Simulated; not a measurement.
A run for the program: U-CCSD(T)/cc-pV(D+d)Z on AlH5O2 (SMILES O.[OH][AlH2]), a point of a bond scan (R = 0.878 Å). Files ending in .json are basis or fitting sets from the Basis Set Exchange.

Input:
```yaml
crystal:
  periodic: [false, false, false]
  atoms:
    - {symbol: Al, position_ang: [0.63692755, -0.33807425, -0.21650134]}
    - {symbol: H, position_ang: [1.18157590, -1.61422183, 0.54739200]}
    - {symbol: H, position_ang: [1.63708861, 0.67314437, -0.92459902]}
    - {symbol: O, position_ang: [-0.97879255, -0.43238693, -0.86834801]}
    - {symbol: H, position_ang: [-1.40640006, -1.25386387, -1.10928588]}
    - {symbol: O, position_ang: [-0.12701361, 0.91550239, 1.16270811]}
    - {symbol: H, position_ang: [-0.95172410, 0.90221388, 0.86245652]}
    - {symbol: H, position_ang: [0.19748522, 1.82424557, 1.11703438]}
basis:
  gaussian:
    orbitals: cc-pV_D+d_Z.json
correlation: {method: ccsd_t, electrons: outside_noble_gas}
scf: {omitted_lower_state_checks: [cluster_reference]}
magnetization: {spin_polarized: true, initial_magnetization: 0}
```

Output:

```
WARN dft: RAYON_NUM_THREADS=1 ignored (pool sized by the plan → 1); use --threads N
Functional definition: HF
these checks for a lower state are left out or cut short: cluster_reference
integrals: 0.09 GiB planned
717 factors; integrals over basis functions are off by at most 1.3e-3 eV
mean field: 0.19 GiB planned
mean field evaluation 1: about -10734.8570 eV, gradient 3.0e1 eV
mean field evaluation 2: about -10734.8590 eV, gradient 3.0e1 eV
mean field evaluation 4: about -10738.2891 eV, gradient 1.9e0 eV
mean field evaluation 8: about -10738.3132 eV, gradient 1.1e-4 eV
mean field -10738.31322837 eV, -394.6257324525 hartree, gradient 9.5e-7 eV, S^2 0.000000; 0 other end points of the search recorded, 0 dependent functions left out
7 core orbitals not correlated
reference -10738.31322837 eV, -394.6257324525 hartree; 10, 10 occupied and 59, 59 virtual orbitals, 717 factors
second order -12.67486338 eV of doubles, -0.00000000 eV of singles
coupled cluster: 0.35 GiB planned
cycle   1  -13.07830869 eV  change   -4.0e-1 eV  update   7.6e-2
cycle   2  -13.38592659 eV  change   -3.1e-1 eV  update   2.2e-2
cycle   3  -13.46395771 eV  change   -7.8e-2 eV  update   1.1e-2
cycle   4  -13.46242780 eV  change    1.5e-3 eV  update   2.6e-3
cycle   5  -13.46135035 eV  change    1.1e-3 eV  update   1.2e-3
cycle   6  -13.46145598 eV  change   -1.1e-4 eV  update   3.3e-4
cycle   7  -13.46136052 eV  change    9.5e-5 eV  update   1.4e-4
cycle   8  -13.46132594 eV  change    3.5e-5 eV  update   4.1e-5
cycle   9  -13.46133025 eV  change   -4.3e-6 eV  update   1.5e-5
perturbative correction -0.23390705 eV, -0.0085959254 hartree
Total energy: -10752.00846566 eV, -395.1290231401 hartree
Checks for a lower state left out: cluster_reference
```

The calculation finished and met its thresholds.

Cost: very roughly 8 core-seconds.
